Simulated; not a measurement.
Neutral tellurium, configuration [Kr] 4d10 5s2 5p4.

Method: Dirac Kohn-Sham, BLYP, spin-unpolarised, spherical densities, finite nucleus; open shells are shared between the two j in proportion to 2j + 1; Fermi nuclear charge, rms radius 4.7423 fm; computed with a radial shooting solver on a logarithmic mesh with Libxc functionals.

Energy parts (hartree):
total: -6797.25097
kinetic: 7188.36359
electron-nucleus: -16511.16621
Hartree: 2702.26230
exchange-correlation: -176.71064

Orbitals (lengths in bohr, moments of r in powers of bohr; r(90%) holds 90 % of the orbital's charge):
| orbital | occ. | eigenvalue (hartree) | <1/r> | r(90%) | <r^2> | small-component weight |
|---|---|---|---|---|---|---|
| 1s1/2 | 2 | -1161.612 | 55.57 | 0.0500 | 0.001048 | 3.66e-02 |
| 2s1/2 | 2 | -178.0733 | 12.94 | 0.185 | 0.01688 | 7.80e-03 |
| 2p1/2 | 2 | -166.8614 | 12.93 | 0.165 | 0.01250 | 7.83e-03 |
| 2p3/2 | 4 | -156.7695 | 11.96 | 0.173 | 0.01379 | 7.45e-03 |
| 3s1/2 | 2 | -35.42349 | 4.601 | 0.474 | 0.1186 | 2.29e-03 |
| 3p1/2 | 2 | -30.81161 | 4.512 | 0.470 | 0.1133 | 2.24e-03 |
| 3p3/2 | 4 | -28.93120 | 4.274 | 0.486 | 0.1216 | 2.13e-03 |
| 3d3/2 | 4 | -20.78907 | 4.126 | 0.464 | 0.1030 | 2.01e-03 |
| 3d5/2 | 6 | -20.39579 | 4.065 | 0.469 | 0.1054 | 1.98e-03 |
| 4s1/2 | 2 | -6.02384 | 1.836 | 1.10 | 0.6610 | 6.44e-04 |
| 4p1/2 | 2 | -4.43864 | 1.724 | 1.17 | 0.7331 | 5.82e-04 |
| 4p3/2 | 4 | -4.08056 | 1.646 | 1.22 | 0.7868 | 5.49e-04 |
| 4d3/2 | 4 | -1.55296 | 1.380 | 1.48 | 1.097 | 4.05e-04 |
| 4d5/2 | 6 | -1.49897 | 1.361 | 1.50 | 1.126 | 3.97e-04 |
| 5s1/2 | 2 | -0.55036 | 0.6271 | 3.06 | 4.927 | 1.01e-04 |
| 5p1/2 | 1.33333 | -0.23329 | 0.5014 | 3.94 | 7.803 | 6.46e-05 |
| 5p3/2 | 2.66667 | -0.20390 | 0.4742 | 4.17 | 8.676 | 5.82e-05 |

The highest occupied level is 5p3/2 at -5.548 eV. For comparison, the ionisation energy in NIST's Atomic Spectra Database is 9.010 eV (measured). In exact Kohn-Sham theory the highest level is minus the ionisation energy, but local and semilocal functionals leave it too shallow, through self-interaction and a potential that decays too fast; potentials with the right tail come closer.

Beside tabulated values, note that spin-unpolarised runs miss the spin-polarisation part of the exchange energy of open shells.

The run behind this took 0.17 s (wall time) on one thread (processor not recorded).
